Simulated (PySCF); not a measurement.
**Telling isomers of C$_{8}$H$_{12}$O$_{2}$ apart by NMR**

[PySCF 2.14: shieldings: GIAO PBE0/pcSseg-1; geometry: GFN2-xTB; non-relativistic Hamiltonian; equivalent nuclei averaged; no solvent model; one computed conformer]

Chemical shifts δ = σref − σ; $^{1}$H, $^{13}$C against TMS, all at this level. Where no couplings were computed, multiplicities follow the n + 1 count of equivalent neighbours, and m marks all less simple cases (inequivalent or close neighbours, rings, F or P nearby). Shifts are as computed. Against solution values, carbons near 30 ppm lie about +3 ppm off and those near 130 ppm about +5 ppm. Of 1211 compounds with measured shifts, 218 miss one by over three times the rms of a fit or turn the order of signals round; such compounds aren't used in these exercises. OH and NH positions are gas-phase values without hydrogen bonding to other molecules.

(1) Tabulate the signals of `CC(=O)OC=C1CC(C)C1`, `COC1=CC(CO)=CCC1` and their relative energies.

(2) What is the quickest way to tell CC(=O)OC=C1CC(C)C1 from COC1=CC(CO)=CCC1?

Results:

(1) 
```json
{"SMILES": "CC(=O)OC=C1CC(C)C1", "carbon types": "2×C 2×CH 2×CH2 2×CH3", "δC": "171.6, 137.6, 125.5, 34.7, 34.4, 26.1, 24.5, 23.2", "δH": "7.68 (s, 1H), 3.04 (m, 1H), 3.00 (m, 1H), 2.37 (m, 1H), 2.35 (m, 1H), 2.30 (m, 1H), 2.10 (s, 3H), 1.17 (d, 3H)", "E rel. (kcal/mol)": "0.0"}
{"SMILES": "COC1=CC(CO)=CCC1", "carbon types": "2×C 2×CH 3×CH2 1×CH3", "δC": "169.2, 146.5, 114.0, 95.2, 70.4, 55.7, 32.2, 27.0", "δH": "5.60 (t, 1H), 4.65 (s, 1H), 4.43 (s, 2H), 3.75 (s, 3H), 2.36 (m, 2H), 2.30 (m, 2H), 0.24 (br s, 1H)", "E rel. (kcal/mol)": "10.0"}
```

Energies are electronic energies at PBE0/pcSseg-1 on these geometries, without zero-point or thermal terms, each for the one conformer computed, which needn't be the lowest.

(2) Both give the same number of carbon signals, but DEPT or the intensities differ. The first has an sp3 CH in a ring at 26.1 ppm, the second a β carbon of an enol-ether or enamine type C=C (CH) at 95.2 ppm. Their most deshielded carbons lie at 171.6 and 169.2 ppm. In the proton spectra the most deshielded non-exchanging signals are 7.68 (s, 1H) and 5.60 (t, 1H).

Time and hardware: of two timed runs behind this (PBE0/pcSseg-1 NMR shielding; inputs of 22 atoms), the shorter took 78 s of wall time and the longer 2.2 min, on one thread of Arm Neoverse N1 (where recorded). Some hosts were shared with other jobs, which can slow a run.
